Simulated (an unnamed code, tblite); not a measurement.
Cost and result up the ladder for Ti4C4 (8 atoms). Total charge 0; singlet. Geometry: PBE0-D4/def2-SVP.

```xyz
8

Ti   -1.8448   -0.7213    1.2557
Ti    0.3300   -1.2939    0.0165
Ti    0.7212    1.1732    0.9593
Ti   -0.1049    0.5160   -1.6701
C     1.9602   -0.1820    0.5475
C     1.5222    0.2700   -0.7039
C    -0.9959    0.6622    0.1839
C    -1.5879   -0.4241   -0.5890
```

The unnamed code on 4 threads of Arm Neoverse V1 on a shared host; xTB runs through tblite. Times are rough, summed over both states, and most runs start from the orbitals of an earlier one. No level here is sound enough to serve as a yardstick. The other state is a triplet at its own geometry.

The 6-31G sets use Cartesian d functions. The xTB rows come from tblite. B3LYP takes the VWN-RPA correlation. The structure comes from a short search, and lower isomers may exist.

Run but left out: HF/6-31G (singlet: restricted singlet, unstable in another Hartree–Fock run and untested here); HF/def2-TZVP, MP2/def2-TZVP (singlet: restricted singlet, unstable towards broken spin symmetry).

xTB has no spin-polarisation term.

```json
{"level": "GFN1-xTB", "functions": "52", "triplet − singlet (eV)": "0.08", "remarks": "–"}
{"level": "B3LYP-D4/6-31G", "functions": "152", "triplet − singlet (eV)": "-0.24", "remarks": "restricted SCF unstable in HF (singlet)"}
{"level": "r2SCAN-D4/def2-TZVP (with forces)", "functions": "304", "triplet − singlet (eV)": "-0.29", "remarks": "restricted SCF unstable in HF (singlet), spin-contaminated (⟨S²⟩ 2.19) (triplet)"}
{"level": "PBE-D4/def2-TZVP", "functions": "304", "triplet − singlet (eV)": "-0.09", "remarks": "restricted SCF unstable in HF (singlet)"}
```

Q: Estimate how long each takes.

A: PBE-D4/def2-TZVP 41 s; B3LYP-D4/6-31G 53 s; r2SCAN-D4/def2-TZVP (with forces) 3.4 min. On shared hardware such times vary by a factor of up to 3.
